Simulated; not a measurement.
`S[SiH2]BCCl` + `N[SiH3]` → `[SiH3]N[SiH2]S` + `BCCl`  (cleavage of the Si–B bond)

Computed with an electronic-structure code on PBE0-D4/def2-TZVP structures; ΔE is electronic, products minus reactants. CBS: MP2 limit from def2 TZ/QZ plus the TZ coupled-cluster correction, frozen cores. This one scheme is used for every species. DFT in def2-TZVPP. B3LYP here is the variant with VWN-RPA as its local correlation; programs differ in this. Each species was taken in one conformer, which may not be the lowest. Close contacts that the SMILES don't draw, and that count in the energies: Cl···B 2.14 Å in `S[SiH2]BCCl`.

```tsv
level	ΔE (kcal/mol)	difference from CCSD(T)/CBS
PBE-D4	-10.2	5.5
r2SCAN-D4	-14.0	1.7
PBE0-D4	-12.5	3.2
B3LYP-D4	-16.6	-0.9
ωB97X-V	-16.3	-0.6
ωB97M-V	-16.1	-0.4
B2PLYP	-17.4	-1.7
PBE	-10.9	4.8
r2SCAN	-14.1	1.6
PBE0	-13.1	2.6
B3LYP	-17.7	-2.0
HF/def2-TZVPP	-26.1	-10.4
MP2/def2-TZVPP	-15.9	-0.2
SCS-MP2/def2-TZVPP	-17.9	-2.2
CCSD/def2-TZVPP	-17.5	-1.8
CCSD(T)/def2-TZVPP	-15.6	0.1
HF/def2-QZVPP	-26.6	-10.9
MP2/def2-QZVPP	-16.1	-0.4
SCS-MP2/def2-QZVPP	-18.2	-2.5
HF/CBS(def2)	-26.7	-11.0
MP2/CBS(def2)	-16.0	-0.3
CCSD/CBS(def2)	-17.6	-1.9
CCSD(T)/CBS	-15.7	0
```

Largest T1 diagnostic among the species: 0.012.

The D4 term adds +1.1 kcal/mol with B3LYP and +0.6 kcal/mol with PBE0; it sums over pairs of atoms, weighted by their polarisabilities, and B3LYP, whose exchange is more repulsive, gets the larger term. From PBE to PBE0 (25 % exact exchange), in def2-TZVPP and without D4, ΔE moves by −2.3 kcal/mol.

CCSD(T)/CBS has its own doubt, a few kJ/mol and more with outer-core shells, so smaller differences from it don't rank the levels.

Wall times of runs on species here (7 to 11 atoms): PBE-D4/def2-TZVPP single point (4 runs), 0.65 to 3.4 s each; B3LYP-D4/def2-TZVPP single point (4 runs), 0.85 to 7.5 s each; r2SCAN-D4/def2-TZVPP single point (4 runs), 1.2 to 7 s each; MP2/def2-QZVPP single point (3 runs), 8.5 to 30 s each; PBE0-D4/def2-TZVP vibrational analysis (2 runs), 15 to 53 s each; CCSD(T)/def2-TZVPP single point (4 runs), 3.6 s to 3.3 min each. They ran on 2 to 4 threads of Arm Neoverse V1 or Arm Neoverse V2. The hosts were shared, and the program was a development build.
